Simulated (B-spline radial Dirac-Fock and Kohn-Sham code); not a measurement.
**Levels of muonic ²²⁹Ra**

Nucleus: ²²⁹Ra, Fermi distribution (skin thickness 2.3 fm), rms radius 5.7455 fm (measured, Angeli and Marinova 2013).

Calculated with a radial atomic solver, using the Dirac equation of a negative muon with reduced mass in the field of a spherical finite nucleus, with the Uehling potential to all orders; nuclear polarisation, deformation, hyperfine structure, self-energy, higher-order vacuum polarisation, relativistic recoil and electron screening are left out. For strongly deformed nuclei the low levels mix with nuclear rotations, which this model lacks.

```
level  binding (keV)  point nucleus, no QED (keV)  vacuum polarisation (keV)  ⟨r⟩ (fm)
1s1/2          11490                        24650                     71.252       8.1
2s1/2           4022                         6354                     21.643      23.3
2p1/2           5475                         6354                     36.827      14.6
2p3/2           5266                         5592                     34.089      15.3
3s1/2           1993                         2735                      8.608      47.3
3p1/2           2443                         2735                     12.452      36.0
3p3/2           2390                         2508                     11.890      36.8
3d3/2           2512                         2508                     12.745      28.9
3d5/2           2456                         2448                     11.873      29.9
4d3/2           1408                         1407                      5.547      58.5
4d5/2           1385                         1382                      5.224      59.7
4f5/2           1387                         1382                      4.624      50.9
4f7/2           1374                         1370                      4.475      51.6
```

Task: By how much does the finite nuclear size lower the 1s binding energy?

Result: By 13230 keV, 53.68 % of the point-nucleus value (point value plus vacuum polarisation less the binding energy). The 1s orbit has ⟨r⟩ = 8.1 fm.
